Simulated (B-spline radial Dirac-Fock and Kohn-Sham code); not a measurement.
Total and shell-resolved photoionisation of Th⁴⁺

System: Th⁴⁺, 1s2 2s2 2p6 3s2 3p6 3d10 4s2 4p6 4d10 4f14 5s2 5p6 5d10 6s2 6p6.

Level of theory: a relativistic central-field model (Hartree-Slater potential of the initial state, Latter tail, multipole expansion of the photon field, Dirac-Fock thresholds); a radial atomic solver.

Computed thresholds (eV): K 109686.5, L1 20521.9, L2 19736.9, L3 16344.4, M1 5235.7, M2 4881.9, M3 4097.8, M4 3537.2, M5 3378.6, N1 1380.3, N2 1221.6, N3 1017.8, N4 762.9, N5 725.3, N6 388.8, N7 379.6, O1 342.1, O2 279.4, O3 233.1, O4 137.8, O5 130.9, P1 87.23, P2 66.48, P3 57.66.

| photon energy (eV) | total (b) | K (%) | L (%) | M (%) | N (%) | O (%) | P (%) |
| --- | --- | --- | --- | --- | --- | --- | --- |
| 75.5 | 1.077e+06 | – | – | – | – | – | 100.0 |
| 316 | 578200 | – | – | – | – | 86.0 | 14.0 |
| 326 | 562900 | – | – | – | – | 86.2 | 13.8 |
| 348 | 587900 | – | – | – | – | 87.9 | 12.1 |
| 372 | 562000 | – | – | – | – | 88.3 | 11.7 |
| 492 | 4.482e+06 | – | – | – | 89.6 | 9.4 | 1.0 |
| 530 | 4.566e+06 | – | – | – | 90.3 | 8.7 | 0.9 |
| 868 | 3.020e+06 | – | – | – | 91.1 | 8.3 | 0.7 |
| 1120 | 2.075e+06 | – | – | – | 90.6 | 8.7 | 0.7 |
| 1420 | 1.362e+06 | – | – | – | 89.8 | 9.4 | 0.8 |
| 2400 | 452600 | – | – | – | 87.3 | 11.7 | 1.0 |
| 2930 | 289900 | – | – | – | 86.2 | 12.6 | 1.1 |
| 3830 | 534400 | – | – | 70.6 | 25.0 | 4.0 | 0.4 |
| 5650 | 263600 | – | – | 76.4 | 19.6 | 3.6 | 0.4 |
| 5920 | 235100 | – | – | 76.4 | 19.6 | 3.6 | 0.4 |
| 8030 | 110300 | – | – | 76.1 | 19.6 | 3.8 | 0.5 |
| 11700 | 42420 | – | – | 75.9 | 19.5 | 4.1 | 0.5 |
| 12500 | 35780 | – | – | 75.8 | 19.5 | 4.1 | 0.6 |
| 12700 | 34340 | – | – | 75.8 | 19.5 | 4.1 | 0.6 |
| 16200 | 18270 | – | – | 75.6 | 19.6 | 4.2 | 0.6 |
| 25800 | 21160 | – | 74.5 | 19.2 | 5.0 | 1.1 | 0.2 |
| 37800 | 7825 | – | 75.1 | 18.7 | 4.9 | 1.1 | 0.2 |
| 92700 | 704.5 | – | 75.5 | 18.3 | 4.8 | 1.2 | 0.2 |
| 154000 | 805.0 | 77.9 | 16.7 | 4.0 | 1.1 | 0.3 | 0.1 |

Run: 12 s of CPU time on 1 thread of Neoverse-N1 (shared host), peak memory 0.49 GiB.
